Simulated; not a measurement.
A set of 12 reactions (redistribution), with CCSD(T)/CBS values in kJ/mol:

| reaction | ΔE |
| --- | --- |
| `[GeH3][CH]1CO1` + `B[C](=C)[AlH2]` → `C=[C]([AlH2])[GeH3]` + `BC1CO1` | -8.2 |
| `[NH2][Al]([OH])[Br]` + `CC(F)(F)[SeH]` → `[NH2][Al]([F])[Br]` + `CC(O)(F)[SeH]` | -63.8 |
| `S[SiH2][GeH3]` + `N[CH](O)[GeH3]` → `O[SiH](S)[GeH3]` + `N[CH2][GeH3]` | -174.9 |
| `S[SiH2][GeH3]` + `C[S][AlH2]` → `CS[SiH2]S` + `[AlH2][GeH3]` | 39.0 |
| `CCCBO` + `FC(Cl)[TeH]` → `OBC(F)Cl` + `CCC[TeH]` | -25.7 |
| `C[O][AlH][CH2]F` + `O[Si](O)([SiH3])O[SiH3]` → `F[CH2][AlH][SiH3]` + `CO[Si](O)(O)O[SiH3]` | 2.8 |
| `CC[BH][SnH3]` + `BCC#C` → `BCBCC` + `C#[C][SnH3]` | -68.2 |
| `C[Si](F)(S)Cl` + `N[SiH](N)F` → `C[Si](F)(F)Cl` + `N[SiH](N)S` | 1.9 |
| `[SiH3]C(Cl)[TeH]` + `F[C]1=[CH][AlH]1` → `[TeH][C]1=[CH][AlH]1` + `FC([SiH3])Cl` | 4.9 |
| `C[Si](F)(S)Cl` + `[SiH3][In]([Cl])[Cl]` → `F[Si](S)(Cl)Cl` + `[CH3][In]([SiH3])[Cl]` | 55.9 |
| `B[Se][AlH][CH3]` + `BOC=C` → `B[Se]C=C` + `B[O][AlH][CH3]` | -46.2 |
| `[O]=[W](=[O])([F])[Cl]` + `C[N](C)[Zr]([NH2])([F])[Cl]` → `C[N](C)[W](=[O])(=[O])[F]` + `[NH2][Zr]([F])([Cl])[Cl]` | -69.4 |

Gas-phase electronic energies from the program, PBE0-D4/def2-TZVP geometries. CBS: MP2 limit from def2 TZ/QZ plus the TZ coupled-cluster correction, frozen cores. This one scheme is used for every species. DFT in def2-TZVPP. B3LYP here is the variant with VWN-RPA as its local correlation; programs differ in this. Elements past krypton have def2 core potentials. For Br, Ge, In, Se, Sn, Te, W, Zr outer-core shells are correlated without core-valence functions, which leaves a few kJ/mol of doubt a bond. Scalar relativity is left out up to krypton. Each species was taken in one conformer, which may not be the lowest. Close contacts that the SMILES don't draw, and that count in the energies: H···Al 1.94 Å in `B[Se][AlH][CH3]`.

Problem. Give the mean, mean absolute and largest difference (level minus CCSD(T)/CBS, kJ/mol) for: r2SCAN-D4, B3LYP-D4, ωB97X-V, ωB97M-V, B2PLYP, PBE, r2SCAN, B3LYP, SCS-MP2/def2-TZVPP, CCSD/def2-TZVPP, CCSD(T)/def2-TZVPP, HF/def2-QZVPP, HF/CBS(def2), MP2/CBS(def2). (Estimate.)

Solution. Computed: 
```tsv
level	mean	mean absolute	largest
r2SCAN-D4	1.5	3.2	-5.8
B3LYP-D4	1.2	3.7	-10.5
ωB97X-V	1.7	2.2	7.1
ωB97M-V	1.2	1.6	5.2
B2PLYP	-0.1	3.1	-11.8
PBE	4.5	5.8	16.0
r2SCAN	1.5	3.2	-6.5
B3LYP	1.0	4.8	-12.8
SCS-MP2/def2-TZVPP	-1.6	3.8	-13.8
CCSD/def2-TZVPP	-1.6	2.6	-8.8
CCSD(T)/def2-TZVPP	-1.0	2.3	-5.2
HF/def2-QZVPP	-3.6	9.2	-25.7
HF/CBS(def2)	-3.6	9.2	-25.9
MP2/CBS(def2)	-0.6	3.4	8.9
```

The largest T1 diagnostic in the set is 0.022, for `[O]=[W](=[O])([F])[Cl]` (customary mark 0.02).

CCSD(T)/CBS is a level of theory with its own doubt, and the functionals carry their triple-zeta basis error, so these figures describe this set and don't rank the functionals.

Wall times of runs on species here (5 to 15 atoms): PBE0-D4/def2-TZVPP single point (46 runs), 0.9 to 8.5 s each on 2 to 4 threads, plus one NVIDIA H100 GPU for 4 of the runs; wB97X-V/def2-TZVPP single point (46 runs), 2 to 21 s each on 2 to 4 threads, plus one NVIDIA H100 GPU for 4 of the runs; CCSD(T)/def2-QZVPP single point (2 runs), 14 to 27 s each on one NVIDIA H100 GPU, with 2 threads; PBE0-D4/def2-TZVP vibrational analysis (30 runs), 31 s to 4.4 min each on 2 to 4 threads, plus one NVIDIA H100 GPU for one of the runs. They ran on various AMD EPYC, Arm Neoverse and Intel Xeon processors (where recorded). Some hosts and some GPUs were shared, so the times are rough. The program was a development build.
